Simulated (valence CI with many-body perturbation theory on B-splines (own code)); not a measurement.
# Ts³⁴⁺: M1 decay

Level of theory: configuration interaction combined with many-body perturbation theory (CI+MBPT): five valence electrons over a frozen Dirac-Fock core [Xe] 4f14 5d10, a basis of 7 s, 7 p, 7 d, 7 f, 4 g, 2 h functions for each j, with the one-electron correlation potential Σ1, the two-electron term Σ2, the three-electron term Σ3, Breit, model QED; selected CI, second order for the rest, scaled by the run's own slope (own B-spline code, finite nucleus).

The last digits are not significant, and no measured levels were compared; by estimate large intervals hold to a few tenths of a per cent, small ones and those within an open d or f shell to about a per cent. Core correlation moves these levels by up to 20000 cm⁻¹, and in measured spectra 5 to 20 % of such shifts remained as error; rates that hang on mixing are uncertain with them. Among the levels kept, up to 340 cm⁻¹ of a level comes from second order outside the variational space, and about a tenth of that is noise between levels of different J, which matters for small intervals. The start configuration was taken from a lighter ion of the sequence.

Lines 1 to 50 of 120 in falling wavelength, among levels below 213360 cm⁻¹, chosen from the decays that carry over 1 % of a level's rate. Wavelengths and rates use the calculated energies. S is in atomic units (e²a₀⁴ for E2 and M2, e²a₀⁶ for E3), for M1 in squared Bohr magnetons. Weak lines are less certain than strong ones. Lines between different terms over intervals too small for the method are left out, as are lines whose strength nearly cancels. The highest levels of a list are the least certain.

Levels are named by their leading jj configuration (3d3/2^4 stands for four electrons in 3d with j = 3/2), which in mixed levels can hold well under half, so a name can repeat and another be missing. Letters in brackets count levels of one name in rising energy.

```
λ vac (nm)                         Upper                         Lower  Type   A (s⁻¹)  S (a.u.)
      7679      (5f5/2^3 5f7/2^2) J=21/2      (5f5/2^3 5f7/2^2) J=19/2    M1  1.85e-02  6.82e+00
      2877        (5f5/2^4 5f7/2) J=13/2    (5f5/2^4 5f7/2) J=11/2 [a]    M1  5.70e-01  7.05e+00
      1687  (5f5/2^3 5f7/2^2) J=17/2 [b]  (5f5/2^3 5f7/2^2) J=15/2 [b]    M1  1.75e+00  5.62e+00
      1646    (5f5/2^4 5f7/2) J=11/2 [a]     (5f5/2^4 5f7/2) J=9/2 [a]    M1  3.94e+00  7.82e+00
      1240         (5f5/2^4 5f7/2) J=1/2     (5f5/2^4 5f7/2) J=3/2 [a]    M1  2.57e+01  3.63e+00
      1106     (5f5/2^4 5f7/2) J=3/2 [b]     (5f5/2^4 5f7/2) J=5/2 [b]    M1  7.58e+00  1.52e+00
     962.0        (5f5/2^4 5f7/2) J=13/2        (5f5/2^4 5f7/2) J=15/2    M1  1.01e+01  4.69e+00
     929.9     (5f5/2^4 5f7/2) J=9/2 [b]     (5f5/2^4 5f7/2) J=7/2 [b]    M1  2.22e+01  6.61e+00
     799.8    (5f5/2^4 5f7/2) J=11/2 [b]     (5f5/2^4 5f7/2) J=9/2 [b]    M1  2.06e+01  4.68e+00
     671.4            (5f5/2^4 6s) J=9/2            (5f5/2^4 6s) J=7/2    M1  9.98e+01  1.12e+01
     671.2      (5f5/2^3 5f7/2^2) J=19/2  (5f5/2^3 5f7/2^2) J=17/2 [a]    M1  4.68e+01  1.05e+01
     586.6     (5f5/2^4 5f7/2) J=5/2 [b]     (5f5/2^4 5f7/2) J=7/2 [b]    M1  4.96e+01  2.23e+00
     558.2  (5f5/2^3 5f7/2^2) J=17/2 [b]  (5f5/2^3 5f7/2^2) J=17/2 [a]    M1  1.53e+00  1.77e-01
     540.1     (5f5/2^4 5f7/2) J=9/2 [b]    (5f5/2^4 5f7/2) J=11/2 [a]    M1  2.30e+01  1.34e+00
     499.2   (5f5/2^3 5f7/2^2) J=7/2 [b]   (5f5/2^3 5f7/2^2) J=5/2 [a]    M1  1.55e+02  5.70e+00
     412.3     (5f5/2^4 5f7/2) J=9/2 [a]     (5f5/2^4 5f7/2) J=7/2 [a]    M1  3.54e+02  9.21e+00
     406.7     (5f5/2^4 5f7/2) J=9/2 [b]     (5f5/2^4 5f7/2) J=9/2 [a]    M1  3.27e+01  8.16e-01
     384.2  (5f5/2^3 5f7/2^2) J=17/2 [b]  (5f5/2^3 5f7/2^2) J=15/2 [a]    M1  2.11e+00  8.00e-02
     367.5  (5f5/2^3 5f7/2^2) J=13/2 [c]  (5f5/2^3 5f7/2^2) J=11/2 [a]    M1  1.77e+02  4.55e+00
     363.1    (5f5/2^4 5f7/2) J=11/2 [b]        (5f5/2^4 5f7/2) J=13/2    M1  7.66e+01  1.63e+00
     330.3   (5f5/2^3 5f7/2^2) J=9/2 [c]   (5f5/2^3 5f7/2^2) J=9/2 [a]    M1  1.59e+02  2.12e+00
     322.4    (5f5/2^4 5f7/2) J=11/2 [b]    (5f5/2^4 5f7/2) J=11/2 [a]    M1  3.37e+01  5.03e-01
     306.5     (5f5/2^4 5f7/2) J=7/2 [b]     (5f5/2^4 5f7/2) J=5/2 [a]    M1  6.47e+02  5.52e+00
     269.6    (5f5/2^4 5f7/2) J=11/2 [b]     (5f5/2^4 5f7/2) J=9/2 [a]    M1  4.24e+01  3.70e-01
     262.5     (5f5/2^4 5f7/2) J=7/2 [b]     (5f5/2^4 5f7/2) J=7/2 [a]    M1  3.50e+02  1.88e+00
     229.2  (5f5/2^3 5f7/2^2) J=13/2 [a]    (5f5/2^4 5f7/2) J=11/2 [b]    M1  1.75e+02  1.10e+00
     217.1     (5f5/2^4 5f7/2) J=5/2 [b]     (5f5/2^4 5f7/2) J=3/2 [a]    M1  4.16e+02  9.47e-01
     212.6     (5f5/2^4 5f7/2) J=3/2 [b]         (5f5/2^4 5f7/2) J=1/2    M1  3.86e+01  5.49e-02
     204.7     (5f5/2^4 5f7/2) J=9/2 [b]     (5f5/2^4 5f7/2) J=7/2 [a]    M1  2.83e+02  9.00e-01
     201.3     (5f5/2^4 5f7/2) J=5/2 [b]     (5f5/2^4 5f7/2) J=5/2 [a]    M1  3.01e+02  5.47e-01
     200.8     (5f5/2^4 5f7/2) J=7/2 [c]     (5f5/2^4 5f7/2) J=5/2 [b]    M1  3.79e+02  9.11e-01
     191.3  (5f5/2^3 5f7/2^2) J=11/2 [a]     (5f5/2^4 5f7/2) J=9/2 [b]    M1  3.92e+02  1.22e+00
     183.1   (5f5/2^3 5f7/2^2) J=9/2 [b]    (5f5/2^4 5f7/2) J=11/2 [b]    M1  5.26e+02  1.20e+00
     181.5     (5f5/2^4 5f7/2) J=3/2 [b]     (5f5/2^4 5f7/2) J=3/2 [a]    M1  6.46e+01  5.72e-02
     181.4     (5f5/2^4 5f7/2) J=5/2 [b]     (5f5/2^4 5f7/2) J=7/2 [a]    M1  2.30e+02  3.05e-01
     178.7   (5f5/2^3 5f7/2^2) J=3/2 [b]     (5f5/2^4 5f7/2) J=3/2 [b]    M1  1.39e+03  1.17e+00
     178.3     (5f5/2^4 5f7/2) J=7/2 [c]     (5f5/2^4 5f7/2) J=9/2 [b]    M1  2.67e+02  4.49e-01
     176.3   (5f5/2^3 5f7/2^2) J=5/2 [b]     (5f5/2^4 5f7/2) J=5/2 [b]    M1  9.61e+02  1.17e+00
     170.3     (5f5/2^4 5f7/2) J=3/2 [b]     (5f5/2^4 5f7/2) J=5/2 [a]    M1  5.55e+01  4.07e-02
     159.5   (5f5/2^3 5f7/2^2) J=7/2 [a]     (5f5/2^4 5f7/2) J=7/2 [b]    M1  2.42e+03  2.91e+00
     157.6  (5f5/2^3 5f7/2^2) J=11/2 [b]    (5f5/2^4 5f7/2) J=11/2 [b]    M1  1.36e+02  2.36e-01
     153.8   (5f5/2^3 5f7/2^2) J=3/2 [b]     (5f5/2^4 5f7/2) J=5/2 [b]    M1  1.99e+03  1.07e+00
     152.5   (5f5/2^3 5f7/2^2) J=7/2 [b]     (5f5/2^4 5f7/2) J=9/2 [b]    M1  2.18e+02  2.30e-01
     152.1      (5f5/2^3 5f7/2 6s) J=1/2            (5f5/2^4 6s) J=3/2    M1  6.85e+03  1.79e+00
     149.8   (5f5/2^3 5f7/2^2) J=9/2 [a]     (5f5/2^4 5f7/2) J=9/2 [a]    M1  2.56e+03  3.19e+00
     149.0   (5f5/2^3 5f7/2^2) J=9/2 [b]     (5f5/2^4 5f7/2) J=9/2 [b]    M1  4.94e+03  6.05e+00
     148.8  (5f5/2^3 5f7/2^2) J=15/2 [a]        (5f5/2^4 5f7/2) J=13/2    M1  1.73e+03  3.39e+00
     146.2  (5f5/2^3 5f7/2^2) J=11/2 [c]    (5f5/2^4 5f7/2) J=11/2 [b]    M1  7.98e+03  1.11e+01
     144.5     (5f5/2^3 5f7/2 6s) J=11/2            (5f5/2^4 6s) J=9/2    M1  1.37e+04  1.84e+01
     144.4      (5f5/2^3 5f7/2 6s) J=9/2            (5f5/2^4 6s) J=9/2    M1  9.60e+02  1.07e+00
```

Cost: the calculation behind this took 25 min of wall time on one thread of Intel Xeon at 2.3 GHz. The host was shared with other jobs.
